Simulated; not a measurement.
`CO[CH2][GaH][ZnH]` + `CC` → `CO[CH2][GaH2]` + `C[CH2][ZnH]`  (formal exchange of groups at a Ga–Zn bond)

Gas-phase electronic energies from the program, PBE0-D4/def2-TZVP geometries. CBS: MP2 limit from def2 TZ/QZ plus the TZ coupled-cluster correction, frozen cores. This one scheme is used for every species. Functionals use def2-TZVPP. For Ga outer-core shells are correlated without core-valence functions, which leaves a few kJ/mol of doubt a bond. Scalar relativity is left out up to krypton. Each species was taken in one conformer, which may not be the lowest.

`CO[CH2][GaH][ZnH]`:

Cartesian coordinates in Å:
```
C 0.696 1.512 0.385
O -0.638 1.150 0.558
C -1.143 0.438 -0.554
Ga -0.516 -1.466 -0.696
Zn 0.897 -2.498 1.024
H 1.027 2.028 1.286
H 0.827 2.177 -0.481
H 1.338 0.627 0.228
H -0.966 0.995 -1.487
H -2.232 0.394 -0.429
H -1.109 -2.227 -1.957
H 1.819 -3.130 2.124
```

`CC`:

```xyz
8

C    -0.342   -0.156   -0.659
C     0.342    0.156    0.659
H    -1.423   -0.006   -0.593
H     0.029    0.484   -1.463
H    -0.173   -1.193   -0.961
H     1.423    0.006    0.594
H    -0.030   -0.484    1.463
H     0.174    1.193    0.961
```

`CO[CH2][GaH2]`:

```xyz
11

C     0.861    0.682   -1.448
O    -0.119    0.014   -0.700
C     0.153    0.006    0.693
Ga   -1.434   -1.007    1.343
H     0.569    0.635   -2.498
H     0.942    1.735   -1.144
H     1.844    0.207   -1.326
H     0.216    1.033    1.082
H     1.113   -0.489    0.898
H    -1.399   -2.578    1.355
H    -2.745   -0.239    1.744
```

`C[CH2][ZnH]`:

```xyz
9

C     0.104    0.483   -1.027
C    -0.220   -0.595    0.007
Zn    0.101   -0.099    1.870
H    -0.487    1.390   -0.871
H    -0.098    0.144   -2.048
H     1.155    0.780   -0.993
H     0.361   -1.501   -0.202
H    -1.271   -0.896   -0.082
H     0.355    0.294    3.345
```

```csv
level,ΔE (kcal/mol)
r2SCANh-D4,19.5
r2SCAN0,19.6
```

Task: What does CCSD(T)/CBS give? (Best estimate.)

Result: The calculation gave: +19.0 kcal/mol. The listed levels differ from it by 0.5, 0.6 kcal/mol.

Largest T1 diagnostic among the species: 0.014.

Leaving LDA and LC-ωPBE aside and taking each functional with its dispersion term where it has one, the values, not all of them listed here, spread over 2.9 kcal/mol, from ωB97X-V to BHLYP-D4. LDA lies −1.0 kcal/mol from PBE without D4. In def2-TZVPP, CCSD(T) changes the Hartree–Fock value by −2.3 kcal/mol (the triples alone add −0.2 kcal/mol) and MP2 by −4.0 kcal/mol.

Wall-clock times of runs on species here (8 to 12 atoms): PBE0-D4/def2-TZVPP single point (4 runs), 0.65 to 2.9 s each on 2 to 4 threads, plus one NVIDIA H100 GPU for one of the runs; BHLYP-D4/def2-TZVPP single point (4 runs), 0.65 to 3 s each on 2 to 4 threads, plus one NVIDIA H100 GPU for one of the runs; PBE0-D4/def2-TZVP relaxation (4 runs), 2.7 to 36 s each on 2 to 4 threads, plus one NVIDIA H100 GPU for one of the runs; CCSD(T)/def2-TZVPP single point (2 runs), 6 s to 2.7 min each on 2 to 4 threads. They ran on various AMD EPYC and Arm Neoverse processors (where recorded). Some hosts and some GPUs were shared, so the times are rough. The program was a development build.
